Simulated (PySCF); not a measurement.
Someone meant to run PBE0/6-31G* in PySCF on C₂H₅O, doublet, at a GFN2-xTB geometry.

Here is a job for PySCF.
```python
from pyscf import gto, scf, dft

mol = gto.M(
    atom='''
C     1.17191809   -0.13861492    0.23335589
C    -0.34359491   -0.31108949    0.15398349
O    -1.03045264    0.58901072   -0.50055513
H     1.62084732   -0.94877495    0.80144225
H     1.59524001   -0.12379096   -0.76860675
H     1.41159131    0.81016619    0.70845745
H    -0.76636098   -0.42127018    1.18828914
H    -0.58763560   -1.33018941   -0.24917730
''',
    basis='6-31g*',
    spin=3,
    verbose=4,
)

mf = dft.UKS(mol)
mf.xc = 'pbe0'
mf.kernel()
```

Output, abridged:

```
PySCF version 2.14.0

[INPUT] verbose = 4
[INPUT] num. atoms = 8
[INPUT] num. electrons = 25
[INPUT] charge = 0
[INPUT] spin (= nelec alpha-beta = 2S) = 3
[INPUT] symmetry False subgroup None
[INPUT] Mole.unit = angstrom
[INPUT] Symbol           X                Y                Z      unit          X                Y                Z       unit  Magmom
[INPUT]  1 C      1.171918090000  -0.138614920000   0.233355890000 AA    2.214604230523  -0.261944235578   0.440978721654 Bohr   0.0
[INPUT]  2 C     -0.343594910000  -0.311089490000   0.153983490000 AA   -0.649300277695  -0.587873936331   0.290986623805 Bohr   0.0
[INPUT]  3 O     -1.030452640000   0.589010720000  -0.500555130000 AA   -1.947273273935   1.113068945233  -0.945912105946 Bohr   0.0
[INPUT]  4 H      1.620847320000  -0.948774950000   0.801442250000 AA    3.062957524535  -1.792924809348   1.514506357155 Bohr   0.0
[INPUT]  5 H      1.595240010000  -0.123790960000  -0.768606750000 AA    3.014566721848  -0.233931011097  -1.452456254992 Bohr   0.0
[INPUT]  6 H      1.411591310000   0.810166190000   0.708457450000 AA    2.667520975716   1.530992214482   1.338790551408 Bohr   0.0
[INPUT]  7 H     -0.766360980000  -0.421270180000   1.188289140000 AA   -1.448212364753  -0.796085264646   2.245541031395 Bohr   0.0
[INPUT]  8 H     -0.587635600000  -1.330189410000  -0.249177300000 AA   -1.110470345044  -2.513693678697  -0.470876853459 Bohr   0.0

nuclear repulsion = 75.1043397574048
number of shells = 28
number of NR pGTOs = 101
number of NR cGTOs = 52
basis = 6-31g*
ecp = {}

******** <class 'pyscf.dft.uks.UKS'> ********
method = UKS
initial guess = minao
damping factor = 0
level_shift factor = 0
DIIS = <class 'pyscf.scf.diis.CDIIS'>
diis_start_cycle = 1
diis_space = 8
diis_damp = 0
SCF conv_tol = 1e-09
SCF conv_tol_grad = None
SCF max_cycles = 50
direct_scf = True
direct_scf_tol = 1e-13
number electrons alpha = 14  beta = 11
XC library pyscf.dft.libxc version 7.1.2
    S. Lehtola, C. Steigemann, M. J. T. Oliveira, and M. A. L. Marques,  SoftwareX 7, 1–5 (2018)
XC functionals = pbe0
    C. Adamo and V. Barone,  J. Chem. Phys. 110, 6158 (1999)
    M. Ernzerhof and G. E. Scuseria,  J. Chem. Phys. 110, 5029 (1999)
radial grids:
    Treutler-Ahlrichs [JCP 102, 346 (1995); DOI:10.1063/1.469408] (M4) radial grids

becke partition: Becke, JCP 88, 2547 (1988); DOI:10.1063/1.454033
pruning grids: <function nwchem_prune>
grids dens level: 3
symmetrized grids: False
atomic radii adjust function: <function treutler_atomic_radii_adjust>
small_rho_cutoff = 0
Set gradient conv threshold to 3.16228e-05
tot grids = 91360
init E= -154.31127590974

cycle= 1 E= -153.822968841118  delta_E= 0.488  |g|= 0.259  |ddm|= 7.35

cycle= 2 E= -153.769077460451  delta_E= 0.0539  |g|= 0.49  |ddm|= 4.72

cycle= 3 E= -153.871663582945  delta_E= -0.103  |g|= 0.0794  |ddm|= 1.19

cycle= 4 E= -153.873580660447  delta_E= -0.00192  |g|= 0.0813  |ddm|= 0.254

cycle= 5 E= -153.876786777418  delta_E= -0.00321  |g|= 0.0157  |ddm|= 0.522

cycle= 6 E= -153.877038252685  delta_E= -0.000251  |g|= 0.0041  |ddm|= 0.339

cycle= 7 E= -153.877074646457  delta_E= -3.64e-05  |g|= 0.00135  |ddm|= 0.145

cycle= 8 E= -153.877079508979  delta_E= -4.86e-06  |g|= 0.000638  |ddm|= 0.0514

cycle= 9 E= -153.877080796411  delta_E= -1.29e-06  |g|= 0.000279  |ddm|= 0.0292

cycle= 10 E= -153.877080975148  delta_E= -1.79e-07  |g|= 8.12e-05  |ddm|= 0.00982

cycle= 11 E= -153.877080991746  delta_E= -1.66e-08  |g|= 4.17e-05  |ddm|= 0.00115

cycle= 12 E= -153.877080994043  delta_E= -2.3e-09  |g|= 1.74e-05  |ddm|= 0.000244

cycle= 13 E= -153.877080994667  delta_E= -6.24e-10  |g|= 5.55e-06  |ddm|= 0.000554

Extra cycle  E= -153.877080994707  delta_E= -3.96e-11  |g|= 5.96e-06  |ddm|= 8.25e-05
converged SCF energy = -153.877080994707  <S^2> = 3.7609778  2S+1 = 4.0054851
```

Task: Why isn't this the intended calculation, and what should change?

Result: The spin was typed as 3, another state of the same parity. The run ends without an error, but with the wrong result: -153.87708 Eh against -154.18413 Eh for the correct input (192.7 kcal/mol). Signs: electrons (alpha, beta) 14, 11 in place of 13, 12; <S^2> 3.76 in place of 0.75. Mend: spin=1.
```diff
     basis='6-31g*',
-    spin=3,
+    spin=1,
 )
```
